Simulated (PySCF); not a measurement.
**Substituent effects on chemical shifts**

Parent skeleton `[CH3:1][C:2](=[O:3])[O:4][SiH3:5]`; one hydrogen on atom 1 is replaced by X. Hydrogens on one atom are averaged.

PySCF calculation with geometry from PBE0-D3(BJ)/def2-SVP and shielding tensors at PBE0/pcSseg-1 (GIAO); one computed conformer, relativity neglected, no solvent, equivalent nuclei averaged.

Shifts are taken against calculated references (same method and geometry level): TMS for 13C and 29Si and 1H; H2O for 17O.

Parent (X = H): C1 22.2, C2 177.9, O3 471.2, O4 201.7, Si5 -34.2, H(C1) 2.07, H(Si5) 4.74 ppm. Effects are Δδ = δ(X) − δ(H), positive for deshielding.

Q: Give Δδ (ppm) for X = B(OMe)2, CN, SOCH3, tBu, CF3, CH2SiH3, CCl3, allyl, OSiMe3.

A: 
```csv
X,SMILES,C1,C2,O3,O4,Si5,H(C1),H(Si5)
B(OMe)2,COB(CC(=O)O[SiH3])OC,+2.9,+0.0,-9.4,+0.7,-0.8,-0.04,-0.02
CN,N#CCC(=O)O[SiH3],+2.9,-7.8,-10.3,+3.3,+6.4,+1.03,+0.17
SOCH3,C[S@@](=O)CC(=O)O[SiH3],+39.2,-3.6,-16.7,+12.1,+3.6,+1.25,+0.05
tBu,CC(C)(C)CC(=O)O[SiH3],+27.8,+3.0,-10.3,+12.2,-1.3,+0.00,+0.01
CF3,O=C(CC(F)(F)F)O[SiH3],+20.7,-6.4,+0.6,+1.4,+4.0,+0.83,+0.12
CH2SiH3,O=C(CC[SiH3])O[SiH3],+11.0,+6.0,-17.6,-5.0,+1.6,+0.41,+0.08
CCl3,O=C(CC(Cl)(Cl)Cl)O[SiH3],+39.7,-6.3,-2.6,+1.0,+3.3,+1.34,+0.12
allyl,C=CCCC(=O)O[SiH3],+13.2,+2.3,-20.1,+1.6,-0.2,+0.24,+0.01
OSiMe3,C[Si](C)(C)OCC(=O)O[SiH3],+41.7,+3.3,-34.6,+0.6,+1.4,+2.12,+0.08
```

Q: Which position responds most, and to which substituents?

A: C1: from +2.9 ppm with B(OMe)2 to +41.7 ppm with OSiMe3.

Unscaled 17O shifts of doubly bonded oxygen tend to come out too high, by tens of ppm or more. Experimental scales use liquid or dissolved standards, which lie at an offset from isolated H2O (liquid H2O: subtract about 36 ppm).

Timing: 10 timed runs behind this (PBE0/pcSseg-1 NMR shielding; inputs of 11 to 24 atoms) needed 11 s to 2 min of wall time each (median 33 s), on one thread of various Arm Neoverse and Intel Xeon processors. The hosts were shared with other jobs, which can slow a run.
